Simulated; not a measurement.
Ideal-gas functions of `C[N]=[Nb]([F])([F])[F]` at 298.15 K and 1 bar, from a frequency run at PBE0-D4/def2-TZVP.

Molar mass 178.94 g/mol, point group C3v (symmetry number 3), electronic degeneracy 1, moments of inertia 186.041, 299.033, 299.043 u Å². Harmonic wavenumbers (cm⁻¹, unscaled): 49, 118, 118, 169, 169, 205, 333, 333, 650, 681, 698, 698, 1103, 1103, 1384, 1443, 1470, 1470, 3024, 3097, 3097.

Use S(trans) = R[1.5 ln M + 2.5 ln T − 1.1517]; rotational temperatures θ = 24.2544 K / I; S(rot) = R[ln(√π/σ · √(T³/θAθBθC)) + 1.5]; for each mode x = 1.438777 ν̃/T, S = R[x/(eˣ − 1) − ln(1 − e⁻ˣ)] and H = RT x/(eˣ − 1); 1 cm⁻¹ = 0.0119627 kJ/mol; R = 8.31446 J/(mol·K).

By hand: the entropy, in J/(mol·K).

Translation 173.5. Rotation: θ = 0.1304, 0.0811, 0.0811 K, giving 108.5. Vibration, mode by mode: 20.32, 13.11, 13.11, 10.24, 10.24, 8.74, 5.21, 5.21, 1.55, 1.38, 1.29, 1.29, 0.26, 0.26, 0.08, 0.06, 0.06, 0.06, 0.00, 0.00, 0.00, in all 92.5. Electronic 0.0. Sum 374.5 J/(mol·K).

By hand: H − E and G − E in kJ/mol, counted from the electronic energy.

Zero-point energy ½ × 21412 × 0.0119627 = 128.1; thermal vibration 14.0; translation, rotation and pV give 4 RT = 9.9. H − E = 152.0 kJ/mol, and G − E = 152.0 − 298.15 × 374.5/1000 = 40.3 kJ/mol.

Vibration gives 25 % of the entropy, 46.5 J/(mol·K) of it from the modes under 150 cm⁻¹: soft modes count most, and the harmonic formula is weakest for them.

Wall times of runs on this molecule (9 atoms): PBE0-D4/def2-TZVP relaxation, 59 s; PBE0-D4/def2-TZVP vibrational analysis, 5.6 min. They ran on 4 threads of Intel Xeon at 2.5 GHz. The hosts were shared with other jobs. The program was a development build.
